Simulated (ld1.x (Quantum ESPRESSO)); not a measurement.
einsteinium: one change to a TM potential, before and after

Es, norm-conserving Troullier–Martins (Kleinman–Bylander form), made with ld1.x (Quantum ESPRESSO) 7.5 (BP86, fully relativistic). Core [Rn], reference 5f10 6d0 7s0 7p0 (charge +3). Waves: 7s (bound, empty): rc 2.25 bohr; 7p (bound, empty): rc 2.75 bohr; 6d (bound, empty): rc 3.00 bohr; 5f (bound): rc 1.20 bohr. Local part: all-electron potential smoothed inside 1.55 bohr (lloc = -1). Core correction: a·sin(br)/r model core inside 0.75 bohr.

Open shells are filled in proportion to 2j + 1 (rel_dist='average').

Change: scalar-relativistic.

Cutoffs: the cutoffs (Ry, on a coarse ladder) from which the occupation-weighted sum of valence levels, in a spherical-Bessel basis at the reference potential, stays within 10 and 1 mRy of its value at 400 Ry; they do not see the model core or the augmentation charge, which bear on the density cutoff. Errors are all-electron minus pseudo energies relative to the spin-unpolarised reference configuration.

Problem. What does the change do?

Solution. The potential gets neither clearly harder nor softer (180 Ry and 230 Ry → 180 Ry and 230 Ry); both files keep a bound ghost (p, s); the number of tests that count goes from 6 to 3; of the 3 tests that both files solve, the error grows in 0 and shrinks in 1 by more than 15 % and 0.3 meV (median size 668.4 → 740.4 meV).

| quantity | base | changed |
| --- | --- | --- |
| cutoff, loose | 180 Ry | 180 Ry |
| cutoff, tight | 230 Ry | 230 Ry |
| bound ghosts | s, p1/2, p3/2 | s, p |
| tests counted (converged, no solver errors) | 6 of 7 | 3 of 7 |
| error for 5f11 6d0 7s0 7p0, meV [ΔE -26.11 → -26.43 eV] | -668 | -740 |
| error for 5f9 6d0 7s0 7p0, meV [ΔE 41.65 → 42.08 eV] | -891 | -868 |
| error for 5f10 6d1 7s1 7p0, meV [ΔE -32.50 → -32.49 eV] | -85 | -69 |
| s: phases at 3.23 bohr within 0.05 rad from the reference energy up to (Ry; the scan ends near 5) | -1.7 | -1.7 |

Base: Tests not counted: 5f11 6d0 7s1 7p0 (solver errors, printed error -645 meV). These tests converged, but a pseudo level misses the all-electron one widely, so the file describes the atom poorly there or has found another state: 5f11 6d0 7s2 7p0: 5f by 5.5 eV (a node warning on the way); 5f9 6d0 7s0 7p0: empty 7s by 8.2 eV (a node warning on the way); 5f11 6d1 7s1 7p0: 7s by 2.9 eV; 5f11 6d0 7s1.5 7p0: 5f by 4.0 eV. Changed file: Tests not counted: 5f11 6d0 7s2 7p0 (solver errors, printed error -1489 eV); 5f11 6d0 7s1 7p0 (pseudo-atom not self-consistent, printed error +105 eV); 5f11 6d1 7s1 7p0 (solver errors, printed error +6.6 eV); 5f11 6d0 7s1.5 7p0 (pseudo-atom not self-consistent, printed error -27.4 eV). These tests converged, but a pseudo level misses the all-electron one widely, so the file describes the atom poorly there or has found another state: 5f9 6d0 7s0 7p0: empty 7s by 8.1 eV. A true bound ghost makes a file unfit for plane-wave use even where its test errors are small: the radial tests pick states by their node count and pass the ghost by. Where a test does run into it, the solver fails or the error is huge.

Run times: of two timed runs behind this, the shorter took 5.1 s of wall time and the longer 6.3 s, on one thread (processor not recorded).
